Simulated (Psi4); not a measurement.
Approach curve of the dimer CrO3 ··· C2H4 (SMILES [O]=[Cr](=[O])=[O] and C=C). Monomers: optimised at B3LYP-D3(BJ) (def2-TZVP), held rigid. Orientation: lowest of the rigid-body minima from ten starts at GFN2-xTB (searched outside a hard wall at short contacts). Only R, the distance of the centres of mass, is varied, so the lowest point isn't the relaxed dimer. The shortest distances reach bonding range, where SAPT0 and rigid monomers are unreliable.

Levels of theory: PBE-D3(BJ)/def2-TZVP, counterpoise-corrected (Psi4); PBE/def2-TZVP, counterpoise-corrected (Psi4); wB97X-D/def2-TZVP, counterpoise-corrected (Psi4).

Interaction energies in kcal/mol:

| R / Å | PBE-D3(BJ)/def2-TZVP | PBE/def2-TZVP |
|---|---|---|
| 1.97 | 4.63 | 7.54 |
| 2.17 | -21.25 | -18.40 |
| 2.40 | -29.20 | -26.46 |
| 2.62 | -28.06 | -25.25 |
| 2.83 | -24.22 | -21.54 |
| 3.13 | -18.12 | -15.81 |
| 3.38 | -13.75 | -11.77 |
| 3.93 | -7.09 | -5.82 |
| 4.62 | -3.00 | -2.37 |
| 5.63 | -0.96 | -0.74 |
| 6.87 | -0.33 | -0.26 |

### Question
Estimate the wB97X-D/def2-TZVP values at these points.

### Answer
1.97: 5.30; 2.17: -20.33; 2.40: -28.13; 2.62: -26.76; 2.83: -22.82; 3.13: -16.62; 3.38: -12.26; 3.93: -5.97; 4.62: -2.49; 5.63: -0.88; 6.87: -0.33 (kcal/mol).
